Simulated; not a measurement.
A set of 12 reactions (group exchange), with CCSD(T)/CBS values in kJ/mol:

| reaction | ΔE |
| --- | --- |
| `[SiH3]C[NH][AlH][SH]` + `CB(C)N` → `CB(N)C[SiH3]` + `C[NH][AlH][SH]` | -20.8 |
| `B[O][GeH3]` + `C=C(O)F` → `O/C(F)=[CH]\[GeH3]` + `BO` | 24.7 |
| `CCCCNC` + `F[SiH2][SiH3]` → `CC[SiH](F)[SiH3]` + `CCNC` | -40.6 |
| `FC[SiH]1CC1` + `FC(Cl)Cl` → `Cl[SiH]1CC1` + `FCC(F)Cl` | -164.6 |
| `[NH2][Zn][O]CF` + `C=CCBr` → `[NH2][Zn][Br]` + `C=CCOCF` | -71.3 |
| `BC(C)CO` + `CNCOC` → `BNCOC` + `CC(C)CO` | -179.7 |
| `OC[SiH2]O[SiH3]` + `C#COC=O` → `O=CO[SiH2]CO` + `C#CO[SiH3]` | -0.5 |
| `C=CB(C)[SiH3]` + `O=CCBCl` → `CB([SiH3])BCl` + `C=CCC=O` | 67.5 |
| `[CH3][Al]([OH])[CH2]F` + `Cc1cccnc1` → `[OH][AlH][CH2]F` + `Cc1ccncc1C` | 31.5 |
| `[NH2][SbH][CH2]O` + SiH₄ → `[NH2][SbH][SiH3]` + CH₃OH | -52.7 |
| `N/C([SiH3])=C\O` + `B/C=C(/O)F` → `B/C=C(\F)[SiH3]` + `N/C(O)=C\O` | 62.9 |
| `CC(C)[S][Al]([CH3])[CH3]` + `C#N` → `[CH3][Al]([CH3])[C]#N` + `CC(C)S` | 35.8 |

Isolated molecules relaxed with PBE0-D4/def2-TZVP; ΔE leaves out vibrations. CBS: MP2 limit from def2 TZ/QZ plus the TZ coupled-cluster correction, frozen cores. This one scheme is used for every species. Double bonds are as drawn, so ΔE can hold a change between cis and trans. DFT in def2-TZVPP. B3LYP here is the variant with VWN-RPA as its local correlation; programs differ in this. def2 core potentials past Kr. For Br, Ge, Sb outer-core shells are correlated without core-valence functions, which leaves a few kJ/mol of doubt a bond. Scalar relativity is left out up to krypton. One conformer a species, not always the lowest. Close contacts that the SMILES don't draw, and that count in the energies: O···B 1.76 Å in `BC(C)CO`.

Problem. Give the mean, mean absolute and largest difference (level minus CCSD(T)/CBS, kJ/mol) for: PBE-D4, PBE0-D4, B2PLYP, PBE, PBE0, B3LYP, HF/def2-TZVPP, MP2/def2-TZVPP, CCSD(T)/def2-TZVPP, HF/def2-QZVPP, MP2/def2-QZVPP, HF/CBS(def2), MP2/CBS(def2), CCSD/CBS(def2). (An estimate is asked.)

Solution. The program gave:
```csv
level,mean,mean absolute,largest
PBE-D4,2.2,6.2,17.4
PBE0-D4,-0.3,4.7,-10.9
B2PLYP,0.5,3.1,-7.6
PBE,1.3,6.5,17.3
PBE0,-1.0,5.1,-11.1
B3LYP,-0.5,4.9,-13.4
HF/def2-TZVPP,-6.4,10.1,-28.5
MP2/def2-TZVPP,2.1,3.5,9.9
CCSD(T)/def2-TZVPP,1.0,1.7,4.7
HF/def2-QZVPP,-6.3,10.3,-27.7
MP2/def2-QZVPP,1.6,2.9,8.3
HF/CBS(def2),-6.2,10.3,-27.6
MP2/CBS(def2),1.1,2.8,7.6
CCSD/CBS(def2),-1.3,1.8,-4.8
```

The largest T1 diagnostic in the set is 0.016, for `C#COC=O` (customary mark 0.02).

CCSD(T)/CBS is a level of theory with its own doubt, and the functionals carry their triple-zeta basis error, so these figures describe this set and don't rank the functionals.

Wall-clock times of runs on species here (3 to 20 atoms): PBE-D4/def2-TZVPP single point (48 runs), 0.35 to 17 s each on 2 to 4 threads, plus one NVIDIA H100 GPU for 4 of the runs; CCSD(T)/def2-QZVPP single point (5 runs), 3.6 to 87 s each on 2 threads, plus one NVIDIA H100 GPU for one of the runs; PBE0-D4/def2-TZVP relaxation (48 runs), 1.3 s to 2.1 min each on 2 to 4 threads, plus one NVIDIA H100 GPU for 5 of the runs; PBE0-D4/def2-TZVP vibrational analysis (29 runs), 3.6 s to 5.3 min each on 2 to 4 threads, plus one NVIDIA H100 GPU for 2 of the runs. They ran on various AMD EPYC, Arm Neoverse and Intel Xeon processors (where recorded). Some hosts and some GPUs were shared, so the times are rough. The program was a development build.
